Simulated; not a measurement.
The cluster GeC₆⁺. Charge 1, multiplicity 2. Geometry PBE0-D4/def2-SVP; atoms count from 1.

```xyz
7

Ge    2.4738   -2.8048   -1.2744
C    -0.3367    0.3550    0.1744
C    -1.4531    1.1671   -0.0929
C    -1.7781    2.1448    0.9112
C    -0.7143    1.2245    1.2131
C     0.5126   -0.6002   -0.2638
C     1.2959   -1.4864   -0.6677
```

Another isomer (doublet) lies 1.03 eV lower at PBE0-D4/def2-TZVP; other spin states weren't run for this one.

Q: Estimate the Mulliken populations from the PBE0/def2-TZVP orbitals of the program.

A: 
| atom | charge (e) | spin (α − β) |
| --- | --- | --- |
| Ge1 | 0.74 | 0.26 |
| C2 | -0.02 | 0.36 |
| C3 | 0.09 | 0.00 |
| C4 | -0.04 | 0.25 |
| C5 | 0.09 | 0.00 |
| C6 | -0.14 | -0.15 |
| C7 | 0.29 | 0.28 |
Mulliken values depend strongly on the basis.

Q: Where does the spin sit?

A: Summed by element: Ge 0.26, C 0.74, of 1 unpaired in all. Largest on single atoms: C2 0.36, C7 0.28, Ge1 0.26.

Q: And the Mayer bond orders between heavy atoms (over 0.3)?

A: Ge1–C6 0.36 (3.12 Å); Ge1–C7 0.77 (1.87 Å); C2–C3 1.05 (1.41 Å); C2–C5 1.05 (1.41 Å); C2–C6 1.50 (1.35 Å); C3–C4 1.03 (1.44 Å); C3–C5 1.08 (1.50 Å); C4–C5 1.03 (1.44 Å); C6–C7 2.65 (1.25 Å).
